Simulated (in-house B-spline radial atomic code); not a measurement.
Ionising Cf20+ with different functionals

Computed with a B-spline radial code for spherical atoms: scalar-relativistic (spin-free X2C) Hamiltonian, Fermi nucleus of rms radius 5.84348 fm, spin-polarised at highest spin, spherical fractional occupations for the functionals. The ionisation energy is the difference of two self-consistent energies, [Xe] 4f14 5d10 → [Xe] 4f14 5d9, without Breit or QED terms; ε is the level of the shell that loses the electron (its least bound occupied spin orbital). There is no spin-orbit coupling in this Hamiltonian.

Hybrids are left out here: with spherical fractional occupations of an open shell their exact exchange keeps a self-interaction that integer-occupation calculations don't have.

```json
{"method": "LDA PW92", "rung": "LDA", "ΔSCF (eV)": "542.51", "-ε(5d) (eV)": "527.27"}
{"method": "PBE", "rung": "GGA", "ΔSCF (eV)": "?", "-ε(5d) (eV)": "?"}
{"method": "RPBE", "rung": "GGA", "ΔSCF (eV)": "542.38", "-ε(5d) (eV)": "527.19"}
{"method": "BLYP", "rung": "GGA", "ΔSCF (eV)": "?", "-ε(5d) (eV)": "?"}
```

Problem. What does BLYP give?

Solution. ΔSCF 541.96 eV, and -ε(5d) = 526.77 eV.

Problem. What does PBE give?

Solution. ΔSCF 542.39 eV, and -ε(5d) = 527.20 eV.

Problem. How do they compare with the NIST value?

Solution. NIST lists 536 eV ± 4 (tabulated theory, ground level to ground level). Errors run from +5.96 to +6.51 eV; all lie within about twice that uncertainty, so the table can't rank the methods.

Time and hardware: 4 timed runs behind this took 0.26 to 0.35 s of wall time each, on one thread (processor not recorded).
